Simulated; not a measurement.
Consider the formal exchange of groups at a Zn–C bond: `[SiH3][CH2][ZnH]` + `ClCC(Cl)Cl` → `Cl[CH2][ZnH]` + `[SiH3]CC(Cl)Cl`.

Computed with an electronic-structure code on PBE0-D4/def2-TZVP structures; ΔE is electronic, products minus reactants. CBS: MP2 limit from def2 TZ/QZ plus the TZ coupled-cluster correction, frozen cores. DFT in def2-TZVPP. B3LYP here is the variant with VWN-RPA as its local correlation; programs differ in this. Scalar relativity is left out up to krypton. One conformer a species, not always the lowest.

**Question.** Is it downhill or uphill in electronic energy at CCSD(T)/CBS, and by how much? (Estimate.)

**Answer.** Computed: Uphill: ΔE = +5.2 kcal/mol.

**Question.** What do these levels give: PBE-D4, r2SCAN-D4, PBE0-D4, B3LYP-D4, ωB97M-V, PBE, r2SCAN, PBE0, MP2/def2-TZVPP, CCSD(T)/def2-TZVPP, HF/CBS(def2), CCSD/CBS(def2)? (Best estimate.)

**Answer.** Computed: PBE-D4 4.7, r2SCAN-D4 5.0, PBE0-D4 5.1, B3LYP-D4 4.3, ωB97M-V 4.8, PBE 4.7, r2SCAN 5.1, PBE0 5.2, MP2/def2-TZVPP 6.4, CCSD(T)/def2-TZVPP 5.6, HF/CBS(def2) 4.7, CCSD/CBS(def2) 5.1 kcal/mol.

Largest T1 diagnostic among the species: 0.014.

In def2-TZVPP, CCSD(T) changes the Hartree–Fock value by +0.8 kcal/mol (the triples alone add +0.1 kcal/mol) and MP2 by +1.6 kcal/mol.

Wall-clock times of runs on species here (6 to 11 atoms): PBE-D4/def2-TZVPP single point (4 runs), 1.6 to 3.7 s each on 2 to 4 threads; CCSD(T)/def2-TZVPP single point (2 runs), 2 to 3.4 min each on 4 threads. They ran on various Arm Neoverse and Intel Xeon processors. The hosts were shared, so the times are rough. The program was a development build.
